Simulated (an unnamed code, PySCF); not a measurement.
Reaction R1 + R2 → P1, each structure at its B3LYP-D3(BJ)/def2-TZVP stationary point, reached from a drawn start; harmonic modes at that level show minima.
R1, H2O (SMILES O) (charge 0, multiplicity 1):
```tsv
atom	x (Å)	y (Å)	z (Å)
O	0.0000	0.0000	0.3896
H	0.0000	0.7650	-0.1949
H	0.0000	-0.7650	-0.1949
```
R2, CH3O (SMILES C[O]) (charge 0, multiplicity 2):
| atom | x (Å) | y (Å) | z (Å) |
|---|---|---|---|
| C | -0.0385 | -0.0395 | 0.0000 |
| O | -0.0290 | 1.3230 | 0.0000 |
| H | 1.0283 | -0.3400 | 0.0000 |
| H | -0.4804 | -0.4718 | 0.9088 |
| H | -0.4804 | -0.4718 | -0.9088 |
P1, CH5O2 (SMILES C[O].O) (charge 0, multiplicity 2, Z-matrix in Å and degrees):
```
O
C 1 1.3656
H 2 1.0956 1 113.56
H 2 1.0991 3 112.50 1 -128.07
H 2 1.1082 3 108.26 4 -114.88
H 1 1.9665 2 99.79 3 -164.41
O 6 0.9701 1 153.23 2 1.83
H 7 0.9615 6 105.91 1 172.51
```

P less R. No zero-point or thermal terms; singlets are restricted closed shells; open shells are unrestricted. One arrangement of each flexible species, with no search for the lowest. No counterpoise correction.

Frozen-core correlation throughout. CBS: X⁻³ extrapolation of the correlation energy, Hartree–Fock from the larger set.

Programs: unnamed code (Gaussian orbitals); PySCF for the D3/D4 terms. All values are computed, each at the level named.

PBE/def2-TZVPPD gives -21.2 kJ/mol for the reaction energy.

Problem. Predict the shift from PBE, with its sign, for: PBE-D3(BJ)/def2-TZVPPD, r2SCAN/def2-TZVPPD, PBE0/def2-TZVPPD, wB97M-V/def2-TZVPPD, B2PLYP/def2-TZVPPD, MP2/CBS(aug-cc-pVTZ, aug-cc-pVQZ), MP2/CBS(aug-cc-pVTZ, aug-cc-pVQZ) + ΔCCSD(T)/aug-cc-pVTZ.

Solution. PBE-D3(BJ)/def2-TZVPPD -2.9; r2SCAN/def2-TZVPPD -0.9; PBE0/def2-TZVPPD 2.2; wB97M-V/def2-TZVPPD 0.3; B2PLYP/def2-TZVPPD 2.3; MP2/CBS(aug-cc-pVTZ, aug-cc-pVQZ) 0.6; MP2/CBS(aug-cc-pVTZ, aug-cc-pVQZ) + ΔCCSD(T)/aug-cc-pVTZ -0.1 kJ/mol. 4 of 7 lie above PBE; the widest gap is to PBE-D3(BJ)/def2-TZVPPD.

The unnamed code is a first-principles code.
